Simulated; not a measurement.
Rh+, configuration [Kr] 4d8 (the NIST ground configuration). Calculated with a radial shooting solver on a logarithmic mesh with Libxc functionals: Dirac Kohn-Sham, PBEsol, spin-unpolarised, spherical densities, finite nucleus; open shells are shared between the two j in proportion to 2j + 1; Fermi nuclear charge, rms radius 4.4945 fm.

Radial electron density D(r) = 4 pi r^2 rho(r):

| r (bohr) | D(r) (e/bohr) |
|---|---|
| 0.002864 | 6.593 |
| 0.003281 | 8.210 |
| 0.003759 | 10.17 |
| 0.004307 | 12.52 |
| 0.004934 | 15.29 |
| 0.005653 | 18.54 |
| 0.006477 | 22.26 |
| 0.007361 | 26.19 |
| 0.008434 | 30.76 |
| 0.009662 | 35.63 |
| 0.01107 | 40.64 |
| 0.01268 | 45.55 |
| 0.01453 | 50.05 |
| 0.01665 | 53.80 |
| 0.01907 | 56.46 |
| 0.02185 | 57.76 |
| 0.02483 | 57.63 |
| 0.02845 | 56.20 |
| 0.0326 | 53.85 |
| 0.03735 | 51.32 |
| 0.04279 | 49.59 |
| 0.04902 | 49.60 |
| 0.05616 | 51.97 |
| 0.06434 | 56.64 |
| 0.07372 | 62.67 |
| 0.08378 | 68.03 |
| 0.09599 | 71.44 |
| 0.11 | 70.93 |
| 0.126 | 66.19 |
| 0.1444 | 58.70 |
| 0.1654 | 51.34 |
| 0.1895 | 47.15 |
| 0.2171 | 47.64 |
| 0.2487 | 51.65 |
| 0.2827 | 55.58 |
| 0.3238 | 56.17 |
| 0.371 | 50.98 |
| 0.4251 | 40.91 |
| 0.487 | 29.36 |
| 0.5579 | 20.15 |
| 0.6392 | 15.36 |
| 0.7323 | 14.48 |
| 0.839 | 15.32 |
| 0.9536 | 15.67 |
| 1.093 | 14.53 |
| 1.252 | 12.02 |
| 1.434 | 8.990 |
| 1.643 | 6.194 |
| 1.882 | 4.007 |
| 2.157 | 2.464 |
| 2.471 | 1.440 |
| 2.831 | 0.7898 |
| 3.217 | 0.4168 |
| 3.686 | 0.1917 |
| 4.223 | 0.07815 |
| 4.838 | 0.02751 |
| 5.543 | 0.008117 |

D(r) has 4 maxima, at r = 0.0229, 0.102, 0.309, 0.931 bohr, and minima at 0.0460, 0.200, 0.709 bohr, inside which lie 2.05, 11.17, 29.04 electrons.

The calculation behind this took 0.11 s of wall time on one thread (processor not recorded).
